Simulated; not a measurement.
Stepwise reaction of `C[SiH](O)[SiH2]O` with hydrogen fluoride, as a gas-phase model of exchange steps in deposition or etching. ΔE in kJ/mol.

Gas-phase electronic energies from the program, PBE0-D4/def2-TZVP geometries. CCSD(T)/CBS adds triple-zeta CCSD(T) − MP2 to the extrapolated MP2 energy (def2 sets, frozen cores). This one scheme is used for every species. Functionals use def2-TZVPP. B3LYP here is the variant with VWN-RPA as its local correlation; programs differ in this. One conformer a species, not always the lowest.

```tsv
step	reaction	PBE-D4	B3LYP-D4	ωB97M-V	CCSD(T)/CBS
1	`C[SiH](O)[SiH2]O` + H–F → `C[SiH](F)[SiH2]O` + H₂O	-40.3	-43.0	-41.6	-41.3
```

**Question.** Give the row of step 2, `C[SiH](F)[SiH2]O` + H–F → `C[SiH](F)[SiH2]F` + H₂O. (An estimate is asked.)

**Answer.** Computed: 
```tsv
step	reaction	PBE-D4	B3LYP-D4	ωB97M-V	CCSD(T)/CBS
2	`C[SiH](F)[SiH2]O` + H–F → `C[SiH](F)[SiH2]F` + H₂O	-39.1	-42.7	-42.3	-41.8
```

**Question.** By hand: ΔE of the 2 steps together at CCSD(T)/CBS.

**Answer.** (-41.3) + (-41.8) = -83.1 kJ/mol, or -41.5 kJ/mol a step.

In ΔE the steps differ by no more than 0.5 kJ/mol. All are downhill at CCSD(T)/CBS. PBE-D4 differs from CCSD(T)/CBS by 1.0 to 2.7 kJ/mol a step. Isolated molecules leave out the surface, adducts and barriers. Largest T1 diagnostic: 0.012.

Wall times of runs on species here (2 to 13 atoms): PBE-D4/def2-TZVPP single point (5 runs), 0.2 to 7 s each; B3LYP-D4/def2-TZVPP single point (5 runs), 0.25 to 13 s each; PBE0-D4/def2-TZVP relaxation (5 runs), 0.76 to 82 s each; CCSD(T)/def2-TZVPP single point (5 runs), 0.25 s to 7.3 min each. They ran on 2 to 4 threads of Arm Neoverse V1 or Arm Neoverse V2 (where recorded). Some hosts were shared, and the program was a development build.
